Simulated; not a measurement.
Species: Si29H30(Br)6 nanodot, groups spread as far apart as possible, charge 0, multiplicity 1, gas phase. Level: PBE-D3(BJ)/def2-SVP.  1 Ha = 27.2114 eV.

```csv
state (all at the geometry of the parent),total energy (Ha)
"parent, N electrons",-23848.06813
N − 1 electrons,-23847.79275
N + 1 electrons,-23848.13477
```

The Kohn–Sham HOMO–LUMO gap of the parent is 3.12 eV, and the atom farthest from the centroid lies 5.8 Å from it.

Question: Work out the vertical ionisation energy, the vertical electron affinity and the fundamental gap. Read what the fundamental gap exceeds the Kohn–Sham gap by as a charging energy e²/C, and give C and the radius of a conducting sphere of that capacitance.

Answer: IE = E(N − 1) − E(N) = 0.27538 Ha = 7.49 eV. EA = E(N) − E(N + 1) = 0.06664 Ha = 1.81 eV. Both are measured against an electron at rest far away. Fundamental gap IE − EA = 5.68 eV. The basis has no diffuse functions, which puts the anion too high, so the affinity is too small and the gap too large. Charging energy U = 5.68 − 3.12 = 2.56 eV. C = e²/U = 0.1602 aF·eV / 2.56 eV = 0.063 aF. A sphere has C = 4πε₀R, so R = 14.40 eV·Å / U = 5.6 Å, against 5.8 Å to the farthest nucleus. The reading is a model: it holds as far as a semilocal functional adds the electron as a classical charge, and a dielectric around the species lowers U.
